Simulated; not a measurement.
Removal energies from neutral meitnerium, [Rn] 5f14 6d9, by Delta-SCF beside the eigenvalue of the level emptied. Method: non-relativistic Kohn-Sham, PBE, spin-polarised, spherical densities, point nucleus; computed with a radial shooting solver on a logarithmic mesh with Libxc functionals. Open shells are filled with parallel spins first.

| removed from | final configuration | Delta-SCF (eV) | -eigenvalue (eV) |
|---|---|---|---|
| 6d | [Rn] 5f14 6d8 | 8.655 | 4.388 |
| 6p | [Hg] 5f14 6p5 6d9 | 43.293 | 38.179 |
| 6s | [Xe] 4f14 5d10 5f14 6s1 6p6 6d9 | 66.644 | 61.292 |
| 5f | [Rn] 5f13 6d9 | 70.376 | 62.491 |

Timing: 5 timed runs behind this took 0.25 to 0.3 s of wall time each (median 0.26 s), on one thread (processor not recorded).
